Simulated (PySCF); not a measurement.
Trends in electronic spectra. Computed with TDDFT PBE0/def2-SVPD, vertical, gas phase, core orbitals frozen in the response in PySCF. Geometries: GFN2-xTB; one conformer of each isolated species. Triplets are in the Tamm–Dancoff approximation. 'Strongest' means the level of largest summed f among the lowest 6 singlets; it needn't be the same kind of state in each.

Question: Rank by computed LUMO energy, lowest first.
A. `CC#C[C@@H]1C=N1`
B. `C#CC(=C)Cl`
C. `N#C[C@]12C[C@H]1C2`
D. `C=C(F)C1CCCC1`
E. `CS[SiH2][SiH2]N`

Answer: B (-1.39 eV), A (-0.81 eV), E (-0.68 eV), C (0.08 eV), D (0.50 eV).

| SMILES | LUMO (eV) | α (au) | strongest (eV) | f (strongest) | f (S1) | S1 mainly |
| --- | --- | --- | --- | --- | --- | --- |
| C#CC(=C)Cl | -1.39 | 62.4 | 5.57 | 0.17 | 0.000 | H-1→L (88%) |
| CC#C[C@@H]1C=N1 | -0.81 | 63.5 | 6.52 | 0.03 | 0.011 | H→L (94%) |
| CS[SiH2][SiH2]N | -0.68 | 99.5 | 6.37 | 0.01 | 0.002 | H→L (97%) |
| N#C[C@]12C[C@H]1C2 | 0.08 | 58.7 | 6.80 | 0.14 | 0.001 | H→L+1 (93%) |
| C=C(F)C1CCCC1 | 0.50 | 81.7 | 7.40 | 0.53 | 0.025 | H→L+1 (85%) |

H and L stand for HOMO and LUMO.

Timing: 5 timed runs behind this (TDDFT PBE0/def2-SVPD; inputs of 8 to 19 atoms) took 7 to 53 s of wall time each (median 22 s), on one thread of various Arm Neoverse and Intel Xeon processors. The hosts were shared with other jobs, which can slow a run.
